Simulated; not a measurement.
Results of a calculation; reference values are marked as such.
All-electron atom: Pu0.8+ in [Xe] 4f14 5d10 5f6 6s(up 1, down 0.2) 6p6 7s2 (fractional occupations, a model configuration). Code: a radial shooting solver on a logarithmic mesh with Libxc functionals. Model: scalar-relativistic Kohn-Sham, PBE, spin-polarised, spherical densities, finite nucleus; open shells are filled with parallel spins first (spin-orbit coupling, left out, can overturn this in heavy ions); Fermi nuclear charge, rms radius 5.8948 fm.

X-ray form factor f0, the Fourier transform of the density (f0(0) = 93.2):

sin(theta)/lambda (1/angstrom),f0 (electrons)
0.05,91.738
0.1,88.130
0.15,83.679
0.2,79.096
0.25,74.622
0.3,70.375
0.4,62.839
0.5,56.578
0.6,51.295
0.8,42.803
1,36.371
1.25,30.174
1.5,25.198
2,18.202

Cost: the calculation behind this took 0.33 s (wall time) on one thread (processor not recorded).
